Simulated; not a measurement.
System: C₂H₉NSi₂, net charge 0, singlet state. SMILES: C=CN([SiH3])[SiH3]

Atoms: C1, C2, N3, Si4, Si5, H6, H7, H8, H9, H10, H11, H12, H13, H14. Bonds: C1-C2, C1-H6, C1-H7, C2-N3, C2-H8, N3-Si4, N3-Si5, Si4-H9, Si4-H10, Si4-H11, Si5-H12, Si5-H13, Si5-H14.

Optimised bond lengths (Å) and angles (degrees) at several levels: HF/def2-TZVP with the program; SVWN5/def2-TZVP with the program; wB97X-V/def2-TZVP with the program.

```json
[
 {"coordinate": "C1-C2", "HF/def2-TZVP": "1.321", "SVWN5/def2-TZVP": "1.334", "wB97X-V/def2-TZVP": "1.333"},
 {"coordinate": "C1-H6", "HF/def2-TZVP": "1.074", "SVWN5/def2-TZVP": "1.096", "wB97X-V/def2-TZVP": "1.086"},
 {"coordinate": "C1-H7", "HF/def2-TZVP": "1.072", "SVWN5/def2-TZVP": "1.090", "wB97X-V/def2-TZVP": "1.083"},
 {"coordinate": "C2-N3", "HF/def2-TZVP": "1.402", "SVWN5/def2-TZVP": "1.386", "wB97X-V/def2-TZVP": "1.406"},
 {"coordinate": "C2-H8", "HF/def2-TZVP": "1.075", "SVWN5/def2-TZVP": "1.099", "wB97X-V/def2-TZVP": "1.089"},
 {"coordinate": "N3-Si4", "HF/def2-TZVP": "1.737", "SVWN5/def2-TZVP": "1.739", "wB97X-V/def2-TZVP": "1.746"},
 {"coordinate": "N3-Si5", "HF/def2-TZVP": "1.738", "SVWN5/def2-TZVP": "1.737", "wB97X-V/def2-TZVP": "1.745"},
 {"coordinate": "Si4-H9", "HF/def2-TZVP": "1.475", "SVWN5/def2-TZVP": "1.496", "wB97X-V/def2-TZVP": "1.484"},
 {"coordinate": "C2-C1-H6", "HF/def2-TZVP": "123.8", "SVWN5/def2-TZVP": "122.3", "wB97X-V/def2-TZVP": "123.2"},
 {"coordinate": "C2-C1-H7", "HF/def2-TZVP": "119.4", "SVWN5/def2-TZVP": "120.4", "wB97X-V/def2-TZVP": "119.7"}
]
```
